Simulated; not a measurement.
Reaction (substitution at a C–Ge bond): `[CH3][GeH2][F]` + `[OH][Al]([OH])[O][SiH3]` → `C[O][Al]([OH])[O][SiH3]` + `[F][GeH3]`

Computed with an electronic-structure code on PBE0-D4/def2-TZVP structures; ΔE is electronic, products minus reactants. CCSD(T)/CBS adds triple-zeta CCSD(T) − MP2 to the extrapolated MP2 energy (def2 sets, frozen cores). This one scheme is used for every species. DFT in def2-TZVPP. For Ge outer-core shells are correlated without core-valence functions, which leaves a few kJ/mol of doubt a bond. Scalar relativity is left out up to krypton. Each species was taken in one conformer, which may not be the lowest.

```
             level  ΔE (kJ/mol)
               PBE         97.8
    MP2/def2-QZVPP        112.0
SCS-MP2/def2-QZVPP        103.5
      HF/CBS(def2)         84.2
```

What does CCSD(T)/CBS give? (Estimate.)

The program gave: +106.0 kJ/mol. The listed levels differ from it by -8.2, 6.0, -2.5, -21.8 kJ/mol.

Largest T1 diagnostic among the species: 0.012.

In def2-TZVPP, CCSD(T) changes the Hartree–Fock value by +16.6 kJ/mol (the triples alone add +1.2 kJ/mol) and MP2 changes it by +24.7 kJ/mol.

CCSD(T)/CBS has its own doubt, a few kJ/mol and more with outer-core shells, so smaller differences from it don't rank the levels.

Wall times of runs on species here: PBE0-D4/def2-TZVP vibrational analysis (3 runs), 36 to 93 s each. They ran on 2 threads of AMD EPYC 7R13 (where recorded), plus one NVIDIA H100 GPU for one of the runs. Some shared hosts and GPUs; development build.
